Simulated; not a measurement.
Ni3+, 25 electrons, occupied as [Ar] 3d7.

Method: scalar-relativistic Kohn-Sham, SCAN, spin-polarised, spherical densities, finite nucleus; open shells are filled with parallel spins first; meta-GGA in the generalised Kohn-Sham scheme; Fermi nuclear charge, rms radius 3.7757 fm; computed with a radial shooting solver on a logarithmic mesh with Libxc functionals.

Energy parts (hartree):
| part | energy |
|---|---|
| total | -1518.67783 |
| kinetic | 1539.90954 |
| electron-nucleus | -3608.85026 |
| Hartree | 612.95792 |
| exchange-correlation | -62.69504 |

Orbitals (lengths in bohr, moments of r in powers of bohr):
orbital  occ.  eigenvalue (hartree)      <r>
1s up       1             -304.2472  0.05410
1s down     1             -304.2471  0.05410
2s up       1             -37.99123   0.2447
2s down     1             -37.89728   0.2442
2p up       3             -32.81883   0.2154
2p down     3             -32.74900   0.2150
3s up       1              -5.75531   0.7334
3s down     1              -5.58057   0.7367
3p up       3              -4.22905   0.7666
3p down     3              -4.05544   0.7720
3d up       5              -1.80288   0.8820
3d down     2              -1.63437   0.9106

The highest occupied level is 3d down at -44.473 eV. Summed over all electrons, <r^2> = 12.92 bohr^2, which gives a Langevin (diamagnetic) susceptibility term of -10.2 x 10^-6 cm^3/mol.

Empty levels of this run are not shown, since the potential may be unsettled where no density lies.

Timing: the run behind this took 0.14 s of wall time on one thread (processor not recorded).
